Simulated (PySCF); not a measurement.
Dipole polarisabilities along the noble gases

Calculated with PySCF 2.14 for the ground configurations, without spin-orbit coupling: coupled response for Hartree-Fock and DFT, finite fields for MP2 and CCSD(T), with Ne 1s2; Ar [Ne]; Xe [Kr] 4d10 frozen. Mean α in bohr³, C₆ of like pairs in atomic units.

```
                                                                                        species  α UHF  α PBE  α PBE0  α MP2  α CCSD(T)  α recommended (Schwerdtfeger and Nagle)  C₆ UHF  C₆ PBE  C₆ PBE0
  Ne [Ne] (aug-cc-pCVTZ-DK with one added diffuse shell each of s, p, d, f type, spin-free X2C)  2.381  3.068   2.811  2.717      2.694                                    2.661   5.551   7.446    6.735
  Ar [Ar] (aug-cc-pCVTZ-DK with one added diffuse shell each of s, p, d, f type, spin-free X2C)  10.77  11.94   11.43  11.23      11.25                           11.083 ± 0.007   62.29   70.09    66.63
Xe [Xe] (aug-cc-pwCVTZ-DK3 with one added diffuse shell each of s, p, d, f type, spin-free X2C)  26.78  28.93   27.83  27.60      27.72                              27.32 ± 0.2   284.3   309.9    296.6
   Rn [Rn] (aug-cc-pwCVTZ-DK3 with one added diffuse shell each of s, d, f type, spin-free X2C)  32.77  35.74   34.28    n/a        n/a                                   35 ± 2   400.3   441.8    421.4
```

Hartree-Fock lacks correlation. PBE lies above the recommended values here, as self-interaction makes its density too diffuse. MP2 and CCSD(T) carry the error of the frozen core. All values carry a basis error.
